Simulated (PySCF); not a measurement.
All of these have the formula C7H6F2. Theory: PySCF, TDDFT B3LYP/def2-SVPD, vertical, gas phase, core orbitals frozen in the response. Geometries: GFN2-xTB; one conformer of each isolated species. Triplets are in the Tamm–Dancoff approximation.

A. `FC(F)c1ccccc1`
B. `C#C[C@H]1C(=C)CC1(F)F`
C. `C=C1C(CF)=C/C1=C/F`

Lowest singlet levels (six at most, fewer where fewer were computed) with oscillator strengths:

1. 207 nm (f 0.019); 204 nm (f 0.003); 191 nm (f 0.003); 184 nm (f 0.097); 182 nm (f 0.119); 179 nm (f 0.010); T1 4.29 eV
2. 277 nm (f 0.030); 241 nm (f 0.073); 205 nm (f 0.003); 204 nm (f 0.520); 199 nm (f 0.006); 195 nm (f 0.516); T1 3.10 eV
3. 229 nm (f 0.003); 204 nm (f 0.024); 176 nm (f 1.113 summed over 2 states); 176 nm (f 0.065); 174 nm (f 0.004); 172 nm (f 0.001) [of 8 roots; the last level is left out, as the window may have cut its degenerate partner]; T1 4.17 eV

Task: Match each spectrum to its molecule.

Result: 1 = B, 2 = C, 3 = A.
- A: S1 at 5.41 eV, HOMO-1→LUMO (32%), HOMO→LUMO+1 (26%), HOMO→LUMO (25%); Löwdin shares by element: HOMO carbon 74% or more (atoms not listed hold the other 26%); LUMO carbon 67% or more (atoms not listed hold the other 33%); HOMO -7.52 and LUMO -1.08 eV.
- B: S1 at 5.98 eV, HOMO→LUMO (58%), HOMO-2→LUMO (33%); Löwdin shares by element: HOMO carbon 80% or more (atoms not listed hold the other 20%); LUMO carbon 67% or more (atoms not listed hold the other 33%); HOMO -7.58 and LUMO -0.82 eV.
- C: S1 at 4.48 eV, HOMO→LUMO (77%), HOMO→LUMO+1 (12%), HOMO-1→LUMO (9%); Löwdin shares by element: HOMO carbon 73% or more (atoms not listed hold the other 27%); LUMO carbon 74% or more (atoms not listed hold the other 26%); HOMO -6.54 and LUMO -1.35 eV; point group Cs.

Run times: 3 timed runs behind this (TDDFT B3LYP/def2-SVPD; inputs of 15 atoms) took 32 to 86 s of wall time each, on one thread of Intel Xeon at 2.7 GHz (where recorded). Some hosts were shared, so the times are rough.
